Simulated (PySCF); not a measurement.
These are PBE-D3(BJ)/def2-TZVP // B3LYP-D3(BJ)/def2-SVP (PySCF) values and carry that method's errors. All species are isolated molecules in the gas phase. One relaxed conformer stands for a flexible species; it need not be the lowest. Excitations are Tamm–Dancoff values on a coarser integration grid. The basis has no diffuse functions, so Rydberg states are missing or too high.

Reference species (SMILES): `C[N](C)[In]([N](C)C)[N](C)C` (neutral, multiplicity 1).

| Quantity | Value |
|---|---|
| LUMO | -1.76 eV |
| T1 excitation (TDA) | 2.47 eV |
| HOMO | -4.41 eV |

After one change: the LUMO drops by 0.65 eV; the T1 excitation (TDA) falls by 0.28 eV; the HOMO drops by 0.37 eV.

### Question
Name the change that produced these shifts. The new species is one of these.
A. `C[N](C)[In]([Br])[N](C)C` (C–N–In–Br torsion 174°, Br–In–N–C torsion -11°)
B. `[Br][In]([Br])[Br]`
C. `C[N](C)[In]([Br])[Br]` (C–N–In–Br torsion 180°)

### Answer
A, `C[N](C)[In]([Br])[N](C)C` (C–N–In–Br torsion 174°, Br–In–N–C torsion -11°)
